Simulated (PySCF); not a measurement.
[OsO2(CN)2]2+ at several levels of theory

Computed with PySCF 2.14.0 (density fitting, no spin-orbit coupling) at the geometry relaxed with B3LYP:

```xyz
7
[OsO2(CN)2]2+ (singlet; a saddle point, relaxed within its symmetry)
Os    0.3849    1.1946    0.0000
O     2.0173    1.4691    0.0000
O    -0.4466    2.6260    0.0000
C    -0.9713   -1.6862    0.0000
N    -0.4671   -0.6224    0.0000
C    -1.5558   -2.9141    0.0000
N    -2.0621   -3.9743    0.0000
```

```tsv
level	basis	state	HOMO (eV)	gap (eV)	charge on Os1 (e)	dipole about the centre of mass (D)	largest force component (eV/Å)
B3LYP	Os def2-SVP with ECP60, O def2-SVP, C def2-SVP, N def2-SVP	singlet	-20.23	2.36	1.43	9.20	0.02
TPSS	the same	singlet	-18.88	0.61	1.40	9.60	1.21
TPSSh	the same	singlet	-19.59	1.55	1.45	9.36	0.55
M06-L	the same	singlet	-19.06	0.69	1.55	9.30	0.58
PBE	the same	singlet	-18.73	0.38	1.32	9.57	1.60
B3LYP	Os x2c-SVPall, O x2c-SVPall, C x2c-SVPall, N x2c-SVPall	singlet	-20.39	2.34	1.32	9.34	0.64
```

Charges are Mulliken's, which hang on the basis. The relaxation used the grid (50, 194), these runs (75, 302) or, all-electron (x2c bases, spin-free X2C Hamiltonian), (99, 590).

**Question.** What does B3LYP with Os def2-TZVP with ECP60, O def2-TZVP, C def2-TZVP, N def2-TZVP give here?

**Answer.** state singlet, HOMO (eV) -20.07, gap (eV) 2.34, charge on Os1 (e) 1.50, dipole about the centre of mass (D) 9.15, largest force component (eV/Å) 0.77. Time: 25 s on 2 threads of Arm Neoverse V2, on a shared host, from free ions and atoms.

In the first row's basis the gap widens with exact exchange: 0.4 to 0.7 eV for PBE, TPSS, M06-L (none); 1.6 to 2.4 eV for TPSSh, B3LYP (a fixed share).

On relaxing from the template, bonds within or between ligands changed, so the formula names the start rather than the bonding at the end.

Small gap, closed shell not tested for a spin-broken solution: TPSS, TPSSh, M06-L, PBE.
